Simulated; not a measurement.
Start from `C[SiH](F)CCl` and change one atom or group to get `C[SiH](F)[SiH2]F`.

PBE0-D4/def2-TZVP geometries, multiplicity 1. Each molecule was computed in one conformer, which needn't be the lowest.

| property | `C[SiH](F)CCl` |
| --- | --- |
| LUMO energy (ωB97M-V/def2-TZVPP) / eV | 2.05 |
| size of the dipole moment (PBE/def2-TZVPP) / D | 0.80 |
| LUMO energy (PBE0/def2-TZVPP) / eV | 0.14 |
| LUMO energy (B3LYP/def2-TZVPP) / eV | -0.12 |
| LUMO energy (PBE/def2-TZVPP) / eV | -0.90 |
| size of the dipole moment (ωB97M-V/def2-TZVPP) / D | 0.79 |

Question: Give the same properties after the change, and the shifts. (Estimate.)

Answer: The calculation gave: 
```tsv
property	`C[SiH](F)[SiH2]F`	shift
LUMO energy (ωB97M-V/def2-TZVPP) / eV	0.80	-1.25
size of the dipole moment (PBE/def2-TZVPP) / D	1.02	0.22
LUMO energy (PBE0/def2-TZVPP) / eV	-0.97	-1.11
LUMO energy (B3LYP/def2-TZVPP) / eV	-1.16	-1.04
LUMO energy (PBE/def2-TZVPP) / eV	-1.84	-0.94
size of the dipole moment (ωB97M-V/def2-TZVPP) / D	0.97	0.18
```

With PBE0 the HOMO rises by 0.10 eV and the LUMO falls by 1.11 eV, so the gap narrows by about 1.21 eV. PBE moves the HOMO by -0.02 eV and ωB97M-V by 0.29 eV. Dipoles are sizes alone; their direction can turn.

B3LYP here is the variant with VWN-RPA as its local correlation; programs differ in this.

Positive LUMOs are unbound, so they and the gaps depend on the basis.

Wall times of runs on species here (11 atoms): PBE0-D4/def2-TZVPP single point (2 runs), 2.9 s each; B97M-V/def2-TZVPP single point, 9 s; wB97M-V/def2-TZVPP single point (2 runs), 10 to 12 s each; PBE0-D4/def2-TZVP relaxation (2 runs), 21 s each; PBE0-D4/def2-TZVP vibrational analysis, 2.2 min. They ran on 4 threads of Arm Neoverse V1 or Arm Neoverse V2. The hosts were shared, so the times are rough. The program was a development build.
